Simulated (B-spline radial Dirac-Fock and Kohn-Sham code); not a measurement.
These are calculated numbers from an atomic code on a B-spline grid; the model is Dirac-Fock (average of configuration) total-energy differences with a finite nucleus, the Breit interaction including its frequency dependence, and self-energy and vacuum-polarisation corrections. Free atoms and ions in their tabulated ground configurations, energies from the vacuum level.

Question: Order these levels by binding energy, lowest first.
A. Pb⁴⁺ 1s
B. Hs 1s
C. Db⁵⁺ 1s
D. Es²⁺ 1s
E. Bk⁴⁺ 1s
F. Cm⁶⁺ 1s

Answer: A (88050.8 eV), F (128322.3 eV), E (131603.4 eV), D (138412.5 eV), C (160787.5 eV), B (173036.5 eV).
